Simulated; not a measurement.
All-electron atom: K3+ in [Ne] 3s2 3p4. Calculated with a radial shooting solver on a logarithmic mesh with Libxc functionals: non-relativistic Kohn-Sham, HCTH/407, spin-polarised, spherical densities, point nucleus; open shells are filled with parallel spins first.

Normalised radial functions P(r) = r R(r), r in bohr:

```
   r/bohr * 3s up (the largest magnitude, 1.03, reaches the edge; | marks zero)
 0.006225                             | *
 0.008995                             |  *
  0.01289                             |   *
  0.01863                             |     *
  0.02691                             |      *
  0.03889                             |       *
  0.05574                             |      *
  0.08053                             |   *
   0.1164                            *|
   0.1681                    *        |
    0.241               *             |
   0.3482                  *          |
    0.503                             | *
   0.7268                             |                  *
    1.042                             |                          *
    1.505                             |                   *
    2.175                             |       *
    3.142                             |*
    4.504                             *
```

3s up: eigenvalue -74.146 eV, 2 radial nodes at r = 0.108, 0.482 bohr, <r> = 1.20 bohr, 90 % of the charge inside 1.77 bohr.

Time and hardware: the calculation behind this needed 0.13 s of wall time on one thread (processor not recorded).
